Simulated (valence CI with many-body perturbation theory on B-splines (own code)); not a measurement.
Valence orbitals of Es85+

Level of theory: relativistic CI+MBPT: four valence electrons over a frozen Dirac-Fock core [Ne], a basis of 11 s, 11 p, 10 d, 8 f, 5 g, 2 h functions for each j, with the one-electron correlation potential Σ1, the two-electron term Σ2, the three-electron term Σ3, Breit, model QED; selected CI, second order for the rest, scaled by the run's own slope (own B-spline code, finite nucleus).

The last digits are not significant, and no measured levels were compared; by estimate large intervals hold to a few tenths of a per cent, small ones and those within an open d or f shell to about a per cent. Among the levels kept, up to 610 cm⁻¹ of a level comes from second order outside the variational space, and about a tenth of that is noise between levels of different J, which matters for small intervals.

These are the spectroscopic orbitals of the CI (the correlating ones are not listed), shaped by the core and the other valence electrons. h is the expectation value of the core's Dirac-Fock operator, without the valence repulsion; Σ1 is computed up to l = 3 at one energy for each symmetry, that of its lowest orbital but kept below the first core excitation, so for empty shells it is not the orbital's own correlation shift; Breit and QED include the response of the core, and the two lowest orbitals of each symmetry also the frequency dependence of Breit exchange, which makes a step in that column.

| Orbital | h (hartree) | Σ1 (cm⁻¹) | Breit (cm⁻¹) | QED (cm⁻¹) | ⟨r⟩ (bohr) |
| --- | --- | --- | --- | --- | --- |
| 3s1/2 | -539.89 | -8972 | 146534 | 130179 | 0.1234 |
| 4s1/2 | -290.12 | -3010 | 55542 | 51629 | 0.2320 |
| 5s1/2 | -180.29 | -1379 | 26098 | 25121 | 0.3760 |
| 6s1/2 | -122.68 | -751 | 14478 | 14067 | 0.5547 |
| 7s1/2 | -88.798 | -455 | 8855 | 8650 | 0.7682 |
| 8s1/2 | -67.217 | -297 | 5807 | 5692 | 1.016 |
| 3p1/2 | -530.31 | -12197 | 247216 | 24866 | 0.1145 |
| 4p1/2 | -286.2 | -4066 | 93961 | 9771 | 0.2244 |
| 5p1/2 | -178.35 | -1878 | 43952 | 4786 | 0.3694 |
| 6p1/2 | -121.58 | -1026 | 24452 | 2689 | 0.5492 |
| 7p1/2 | -88.12 | -623 | 14982 | 1657 | 0.7638 |
| 8p1/2 | -66.769 | -407 | 9839 | 1093 | 1.013 |
| 3p3/2 | -472.05 | -8359 | 107492 | 27377 | 0.1308 |
| 4p3/2 | -262.4 | -3039 | 42732 | 11201 | 0.2464 |
| 5p3/2 | -166.45 | -1457 | 24877 | 5621 | 0.3971 |
| 6p3/2 | -114.81 | -814 | 14115 | 3209 | 0.5826 |
| 7p3/2 | -83.91 | -501 | 8768 | 2001 | 0.8030 |
| 8p3/2 | -63.977 | -331 | 5818 | 1331 | 1.058 |
| 3d3/2 | -461.97 | -11256 | 100089 | -1349 | 0.1106 |
| 4d3/2 | -258.55 | -3311 | 37502 | -76.7 | 0.2277 |
| 5d3/2 | -164.56 | -1498 | 18042 | 55.9 | 0.3797 |
| 6d3/2 | -113.75 | -817 | 10098 | 59.3 | 0.5664 |
| 7d3/2 | -83.25 | -497 | 6225 | 46.9 | 0.7881 |
| 3d5/2 | -449.95 | -8566 | 47189 | 4275 | 0.1153 |
| 4d5/2 | -253.38 | -2489 | 17086 | 2176 | 0.2335 |
| 5d5/2 | -161.9 | -1129 | 8572 | 1185 | 0.3868 |
| 6d5/2 | -112.2 | -618 | 4801 | 705 | 0.5749 |
| 7d5/2 | -82.281 | -378 | 2964 | 451 | 0.7979 |
| 4f5/2 | -251.47 | -2564 | 3741 | -715 | 0.2019 |
| 5f5/2 | -160.95 | -1259 | 2582 | -361 | 0.3559 |
| 6f5/2 | -111.66 | -712 | 1562 | -206 | 0.5448 |
| 7f5/2 | -81.943 | -442 | 1040 | -128 | 0.7687 |
| 4f7/2 | -249.21 | -2283 | 1327 | 492 | 0.2048 |
| 5f7/2 | -159.78 | -1109 | 901 | 258 | 0.3593 |
| 6f7/2 | -110.98 | -625 | 518 | 152 | 0.5487 |
| 7f7/2 | -81.516 | -387 | 344 | 96.9 | 0.7731 |
| 5g7/2 | -159.61 |  | 87.3 | -200 | 0.3147 |
| 6g7/2 | -110.88 |  | 86.5 | -117 | 0.5044 |
| 7g7/2 | -81.451 |  | 65.8 | -74.2 | 0.7291 |
| 5g9/2 | -158.94 |  | 24.6 | 154 | 0.3169 |
| 6g9/2 | -110.49 |  | 24.1 | 89.4 | 0.5068 |
| 7g9/2 | -81.202 |  | 17.5 | 56.3 | 0.7318 |
| 6h9/2 | -110.47 |  |  |  | 0.4494 |
| 6h11/2 | -110.21 |  |  |  | 0.4511 |

Among the shells of the start configuration 3s2 3p2, Σ1 is largest in size for 3p1/2, where it is 0.010 % of h.

Lowest root of each symmetry, sizes in configuration state functions:

| J | Parity | Roots | Reference | Variational | Second order | Change by selected CI (cm⁻¹) | Change by second order (cm⁻¹) |
| --- | --- | --- | --- | --- | --- | --- | --- |
| 0 | even | 13 | 63 | 22291 | 32504 | -19552 | 0 |
| 1 | even | 19 | 129 | 31993 | 92207 | -16439 | -54 |
| 2 | even | 28 | 167 | 32000 | 165493 | -17070 | -222 |
| 3 | even | 17 | 124 | 31993 | 190045 | -19438 | -234 |
| 4 | even | 13 | 79 | 31996 | 200843 | -17657 | -315 |
| 5 | even | 3 | 28 | 31996 | 69937 | -16619 | -38 |
| 0 | odd | 10 | 50 | 23766 | 7967 | -14951 | -1 |
| 1 | odd | 24 | 133 | 31999 | 103902 | -18489 | -108 |
| 2 | odd | 25 | 161 | 31999 | 126232 | -16190 | -174 |
| 3 | odd | 20 | 134 | 31998 | 226695 | -18777 | -284 |
| 4 | odd | 13 | 82 | 31990 | 152738 | -14959 | -263 |
| 5 | odd | 4 | 36 | 31989 | 70073 | -23804 | -79 |
| 6 | odd | 1 | 11 | 19343 | 71657 | -19149 | -21 |

The run behind this took 1.8 min (wall time) on one thread of Arm Neoverse V1. The host was shared with other jobs.
